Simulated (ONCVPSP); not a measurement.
**Plane-wave convergence, ONCV potential for Ra**

```json
{"Element": "Ra", "Generator": "ONCVPSP 4.0.1", "Type": "optimised norm-conserving Vanderbilt (ONCV)", "Functional": "LDA (Perdew-Wang 92)", "Relativity": "scalar-relativistic", "Frozen core": "[Xe] 4f14 5d10", "Valence charge": "10", "Reference configuration": "6s2 6p6 6d0.5 7s1.5", "Partial waves": "6s+7s: rc 2.75 bohr, ncon 4, nbas 8, qcut 5.4 1/bohr, 2 projectors; 6p: rc 2.68 bohr, ncon 4, nbas 8, qcut 4.9 1/bohr, 2 projectors, debl 3.6 Ha; 6d: rc 3.25 bohr, ncon 3, nbas 6, qcut 3.1 1/bohr, 2 projectors, debl 3.3 Ha; f scattering state at 0.09 Ha: rc 3.20 bohr, ncon 3, nbas 7, qcut 3.9 1/bohr, 1 projector", "Local potential": "polynomial inside 2.50 bohr (lpopt 5, dvloc0 1 Ha)", "Core correction": "Teter function, fcfact 4.75, rcfact 1.45"}
```

For each optimised wave give the share of its norm inside rc, the residual kinetic energy above qcut (Ha) and the cutoffs (Ha) for errors of 10, 1, 0.1 and 0.01 mHa per electron.

```
         wave  norm inside rc  residual KE  10 mHa  1 mHa  0.1 mHa  0.01 mHa
           6s           0.962      2.5e-08     6.1    8.3     10.1      11.4
           7s           0.079      3.2e-08     4.5    7.5      9.7      11.4
           6p           0.810      2.0e-06     3.1    7.7      9.6      11.2
p projector 2           0.174      1.6e-04     8.0    9.8     16.4      36.7
           6d           0.343      6.3e-06     2.1    3.1      3.9       4.9
d projector 2           0.159      3.2e-02     5.4    6.5      7.8      14.3
f projector 1           0.239      3.1e-04     5.4    7.0     15.1      34.3
```

The occupied waves need 8.3 Ha and 10 Ha for 1 and 0.1 mHa. 1 of 4 tests not solved or not reliable.

The ONCVPSP run behind this needed 6.4 s of wall time on one thread (processor not recorded).
